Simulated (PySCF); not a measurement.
**Spinor energies of Es⁵⁶⁺ (einsteinium, charge +56)**

Start: [Kr] 4d7; 4d3/2 filled at m_j = -3/2, -1/2, +1/2, +3/2; 4d5/2 filled at m_j = +1/2, +3/2, +5/2. Calculated with PySCF 2.14 in an uncontracted even-tempered set (16 s from 9.2 bohr⁻², ratio 2.8; 14 p from 12 bohr⁻², ratio 2.8; 9 d from 12 bohr⁻², ratio 2.8; 3 f from 49 bohr⁻², ratio 3): generalised Hartree-Fock with the X2C-1e Hamiltonian and a Gaussian nucleus; one run each with spin-orbit coupling (SO) switched off, then screened by Boettger's factors.

```tsv
spinor shell	electrons	ε, spin-free (eV)	ε, screened SO (eV)	weight of nominal j (screened SO)	rms radius, screened SO (bohr)
1s1/2	2	-142367.6	-142236.2	1.000	0.0136
2s1/2	2	-30022.3	-29978.3	1.000	0.0552
2p1/2	2	-24911.1	-29066.4	1.000	0.0459
2p3/2	4	-24911.1	-23518.0	1.000	0.0564
3s1/2	2	-10015.1	-9999.1	1.000	0.140
3p1/2	2	-8589.8	-9589.0	1.000	0.132
3p3/2	4	-8589.8	-8239.1	1.000	0.152
3d3/2	4	-7474.8	-7628.9	1.000	0.131
3d5/2	6	-7474.8	-7360.5	1.000	0.136
4s1/2	2	-4519.3	-4513.3	1.000	0.291
4p1/2	2	-4001.5	-4336.9	1.000	0.287
4p3/2	4	-4001.5	-3881.1	1.000	0.322
4d3/2	4	-3574.4	-3621.5	0.998	0.303
4d5/2	3	-3574.4	-3536.5	0.999	0.312
```

| quantity | spin-free | screened SO |
| --- | --- | --- |
| E (hartree) | -31409.87562 | -31556.85445 |
| M_J | 9/2 | 9/2 |
| ⟨J²⟩ | 24.750 | 24.751 |
| ⟨L²⟩ | 12.000 | 16.797 |
| ⟨S²⟩ | 3.750 | 2.666 |

Each row is a mean over spinors that exchange with the open shell spreads, by up to 30.799 eV (4p3/2).

Breit and QED terms are absent; they matter most for the inner s and p1/2 levels.

Densities and radii are taken from the X2C orbitals without a picture-change correction, which distorts them close to the nucleus.

Without spin-orbit coupling the j labels of p, d and f shells carry no meaning; the spin-free column gives the mean over the occupied spinors of each nl shell.

Run times: of two timed runs behind this, the shorter needed 5.6 s of wall time and the longer 14 s, on one thread of Intel Xeon 6975P-C. The hosts were shared with other jobs. Work shared with other runs, such as the integrals, isn't counted.
